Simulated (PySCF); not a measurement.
PySCF input:

```python
from pyscf import gto, scf, dft

mol = gto.M(
    atom='''
    In   -0.00000000   -0.00000000   -0.60420182
    Cl    0.00000000    0.00000000    1.74152289
    ''',
    basis='def2-tzvpd',
    ecp='def2-tzvp',
    charge=1,
    spin=1,
    symmetry='C2v',
    verbose=4,
)

mf = scf.UHF(mol).density_fit(auxbasis='def2-universal-jkfit')
mf.conv_tol = 1e-9
mf.max_cycle = 100
mf.max_memory = 1500
mf.kernel()
if not mf.converged:
    mf = mf.newton()
    mf.kernel(mf.make_rdm1())
mf.analyze()
```

Problem. Which total energy does the run end on?

Solution. -648.50150 Eh (HF/def2-TZVPD).
